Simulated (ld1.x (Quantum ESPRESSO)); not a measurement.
radon, TM: configuration errors across variants

ld1.x (Quantum ESPRESSO) 7.5 input, shortened:

```
&input
   title='Rn', zed=86., rel=1, dft='PZ', iswitch=3,
   config='[Xe] 4f14 5d10 6s2 6p5 6d-2'
 /
 &inputp
   pseudotype=2, tm=.true., lloc=-1, rcloc=1.30,
   nlcc=.true., new_core_ps=.true., rcore=0.75
 /
3
6S  1  0   2.00   0.00  1.55  1.55  0.0
6P  2  1   5.00   0.00  1.50  1.50  0.0
6D  3  2  -2.00  -0.15  1.40  1.40  0.0
 &test
   configts(1)='6s2 6p5'
 /
```

All-electron excitation energies from the reference (eV): (1) 6s2 6p6 -11.946; (2) 6s2 6p4 20.616; (3) 6s2 6p3 50.610; (4) 6s2 6p5.5 -7.006; (5) 6s2 6p2 90.559; (6) 6s1 6p6 15.088; (7) 6s2 6p5 spin -0.125; (8) 6s2 6p4 spin 20.046.

Spin tests fill each open shell by Hund’s rule, majority spin first.

Tests that are not counted but printed errors over 1 eV. “local potential all-electron potential smoothed inside 1.60 bohr (lloc = -1)”: 6s2 6p4 (spin-polarised) (solver errors, printed error -192 eV); 6s2 6p4 (solver errors, printed error -192 eV); 1 more.

3 further variants failed, have other tests or another functional or relativity, and are left out.

A true bound ghost makes a file unfit for plane-wave use even where its test errors are small: the radial tests pick states by their node count and pass the ghost by. Where a test does run into it, the solver fails or the error is huge.

Errors AE − PS in meV (a dash: test not solved or not reliable):

| change | (1) | (2) | (3) | (4) | (5) | (6) | (7) | (8) | bound ghosts |
| --- | --- | --- | --- | --- | --- | --- | --- | --- | --- |
| base | -11 | -38 | -154 | -1.5 | -368 | -26 | -1.2 | -41 | s, d, p |
| all radii but the core radius scaled by about 1.37 (s 2.12, p 2.04, d 1.92 bohr); local potential all-electron potential smoothed inside 1.78 bohr (lloc = -1) | +11 | -6.9 | -20 | +4.8 | -73 | -24 | +1.1 | -5.8 | d, s |
| wave 6s (bound): rc 1.55 bohr becomes 6s (bound): rc 2.18 bohr | -10 | -37 | -149 | -1.4 | -354 | -34 | -1.1 | -40 | s, d, p |
| wave 6d channel at -0.15 Ry: rc 1.40 bohr becomes 6d channel at -0.15 Ry: rc 1.08 bohr | -11 | -38 | -154 | -1.5 | -368 | -26 | -1.2 | -41 | s, p, d |
| core correction Bessel-smoothed model core inside 1.08 bohr | -11 | -38 | -154 | -1.5 | -367 | -26 | -1.1 | -41 | s, d, p |
| wave 6d channel at -0.15 Ry: rc 1.40 bohr becomes 6d channel at 3.05 Ry: rc 1.40 bohr | -11 | -38 | -154 | -1.5 | -368 | -26 | -1.2 | -41 | s, d, p |
| local potential all-electron potential smoothed inside 1.60 bohr (lloc = -1) | +44 | – | – | +15 | +810 | -8.3 | +10 | – | s, d, p |
| local potential all-electron potential smoothed inside 0.84 bohr (lloc = -1) | +10 | -8.1 | -32 | +4.4 | -123 | -17 | -0.8 | -17 | s, p, d, f |
| wave 6d channel at -0.15 Ry: rc 1.40 bohr becomes 6d channel at -0.11 Ry: rc 1.40 bohr | -11 | -38 | -154 | -1.5 | -368 | -26 | -1.2 | -41 | s, d, p |

**Question.** Give the same row for: local potential the s channel.

**Answer.** +3.7, -19, -79, +2.6, -225, -21, -1.0, -25; bound ghosts: p, d.

Cost: 10 timed runs behind this needed 1.9 to 2.2 s of wall time each (median 1.9 s), on one thread (processor not recorded).
